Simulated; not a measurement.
Valence configurations of the berkelium ion Bk3+ (all share [Rn]). Method: scalar-relativistic Kohn-Sham, PBE, spin-polarised, spherical densities, finite nucleus; open shells are filled with parallel spins first (spin-orbit coupling, left out, can overturn this in heavy ions); Fermi nuclear charge, rms radius 5.82 fm (estimated from 0.836 A^(1/3) + 0.57 fm); computed with a radial shooting solver on a logarithmic mesh with Libxc functionals. Energies are relative to 5f8; eigenvalues in eV for spin up.

| valence | E (eV) | moment (Bohr magnetons) | e(5f) | e(6d) | e(7p) | e(7s) |
|---|---|---|---|---|---|---|
| 5f8 | 0.000 | 6 | -33.250 | - | - | - |
| 5f7 7p1 | 14.853 | 8 | -41.347 | - | -19.661 | - |
| 5f7 7s1 | 7.511 | 8 | -39.917 | - | - | -26.173 |
| 5f7 6d1 | 6.865 | 8 | -37.926 | -25.614 | - | - |
| 5f6.5 7s1.5 | 15.686 | 7 | -43.212 | - | - | -26.949 |
| 5f6.5 6d0.5 7s1 | 14.378 | 8 | -42.174 | -27.815 | - | -26.709 |
| 5f7.5 7s0.5 | 3.321 | 7 | -36.535 | - | - | -25.042 |
| 5f6 7p2 | 39.448 | 8 | -49.324 | - | -21.862 | - |
| 5f6 7s2 | 24.897 | 6 | -46.565 | - | - | -27.688 |
| 5f7 6d0.5 7s0.5 | 7.157 | 8 | -38.919 | -26.272 | - | -25.624 |

NIST lists [Rn] 5f8 as the ground configuration; this level of theory agrees among the configurations tried. The energies are those of spherical high-spin densities, not of single terms.

Cost: 10 timed runs behind this needed 0.36 to 0.39 s of wall time each (median 0.36 s), on one thread (processor not recorded).
